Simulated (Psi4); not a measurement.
dimethylsulfoxide (C₂H₆OS), singlet, at a GFN2-xTB geometry. Base run: Psi4 1.11 with PBE0/aug-cc-pVDZ.

The Psi4 input:
```
memory 2 GB

molecule {
0 1
  S    -0.00638160    0.25789735   -0.45583475
  O    -0.01284941    1.45780980    0.37857550
  C     1.37076266   -0.79819518    0.18724665
  C    -1.35000243   -0.82772888    0.20862756
  H     1.27987622   -0.89677085    1.26308812
  H    -2.29810816   -0.35220996   -0.01997107
  H     1.32489255   -1.76477228   -0.30045787
  H     2.30461413   -0.30224775   -0.05614119
  H    -1.29083210   -1.79316578   -0.27990241
  H    -1.24010316   -0.92412504    1.28289118
}

set basis aug-cc-pvdz

energy('pbe0')
print_variables()
```

Each row names what was changed in the base input (with any setting that the change needs).

| change | ΔE vs base (mEh) | basis functions | orbitals kept | dipole (D) | SCF cycles |
|---|---|---|---|---|---|
| base | 0.000 | 150 | 150 | 3.83 | 8 |
| s_tolerance = 1e-3 (with s_orthogonalization canonical) | 2.299 | 150 | 142 | 3.84 | 8 |
| s_tolerance = 1e-6 (with s_orthogonalization canonical) | 0.000 | 150 | 150 | 3.83 | 8 |
| s_tolerance = 1e-4 (with s_orthogonalization canonical) | 0.000 | 150 | 150 | 3.83 | 8 |
| puream = off | … | … | … | 3.83 | 8 |
| s_tolerance = 1e-5 (with s_orthogonalization canonical) | 0.000 | 150 | 150 | 3.83 | 8 |
| s_tolerance = 1e-2 (with s_orthogonalization canonical) | … | 150 | … | … | 9 |
| s_orthogonalization = symmetric | 0.000 | 150 | 150 | 3.83 | 8 |
| s_orthogonalization = partialcholesky | 0.000 | 150 | 150 | 3.83 | 8 |

### Question
Some entries are withheld; supply them.

### Answer

- puream = off, ΔE vs base (mEh): -2.412
- puream = off, basis functions: 158
- puream = off, orbitals kept: 158
- s_tolerance = 1e-2 (with s_orthogonalization canonical), ΔE vs base (mEh): 10.308
- s_tolerance = 1e-2 (with s_orthogonalization canonical), orbitals kept: 131
- s_tolerance = 1e-2 (with s_orthogonalization canonical), dipole (D): 3.85
